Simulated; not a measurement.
Results of a calculation; reference values are marked as such.
Re2+, 73 electrons, occupied as [Kr] 4d10 4f14 5s2 5p5 5d5 6p1 (not the ground configuration).

Level of theory: scalar-relativistic Kohn-Sham, PBEsol, spin-polarised, spherical densities, finite nucleus; open shells are filled with parallel spins first (spin-orbit coupling, left out, can overturn this in heavy ions); Fermi nuclear charge, rms radius 5.3698 fm (a radial shooting solver on a logarithmic mesh with Libxc functionals).

Energy parts (hartree):
| part | energy |
|---|---|
| total | -16681.9941 |
| kinetic | 18426.1700 |
| electron-nucleus | -41231.0545 |
| Hartree | 6447.8662 |
| exchange-correlation | -324.9758 |

Orbitals (lengths in bohr, moments of r in powers of bohr):
orbital  occ.  eigenvalue (hartree)      <r>   <1/r>
1s up       1             -2632.534  0.01804   88.69
1s down     1             -2632.530  0.01804   88.69
2s up       1             -457.2071  0.07624   20.75
2s down     1             -457.1938  0.07624   20.75
2p up       3             -399.2721  0.06835   18.75
2p down     3             -399.2596  0.06835   18.75
3s up       1             -106.5172   0.1975   7.688
3s down     1             -106.5107   0.1975   7.688
3p up       3             -89.42633   0.1979   7.084
3p down     3             -89.41892   0.1979   7.084
3d up       5             -70.01087   0.1793   6.690
3d down     5             -70.00027   0.1793   6.689
4s up       1             -22.91557   0.4407   3.274
4s down     1             -22.90037   0.4407   3.273
4p up       3             -17.30693   0.4687   2.971
4p down     3             -17.29177   0.4686   2.971
4d up       5             -10.26265   0.5003   2.647
4d down     5             -10.24416   0.4997   2.649
5s up       1              -4.03553    1.033   1.297
5s down     1              -3.90585    1.024   1.312
5p up       3              -2.62160    1.194   1.101
5p down     2              -2.46507    1.183   1.115
4f up       7              -2.44358   0.5810   2.162
4f down     7              -2.41009   0.5745   2.176
5d up       5              -1.01431    1.667  0.7735
6s up       0              -0.86939    2.549  0.5011
5d down     0              -0.83812    1.686  0.7702
6p up       1              -0.58492    3.149  0.4024
6d up       0              -0.29143    4.841  0.2639

The highest occupied level is 6p up at -15.916 eV. The configuration is held as typed, so some empty levels lie below it. The density falls to 0.001 e/bohr^3 at r = 4.19 bohr. Summed over all electrons, <r^2> = 48.99 bohr^2, which gives a Langevin (diamagnetic) susceptibility term of -38.8 x 10^-6 cm^3/mol.

Run time: the run behind this took 0.4 s (wall time) on one thread (processor not recorded).
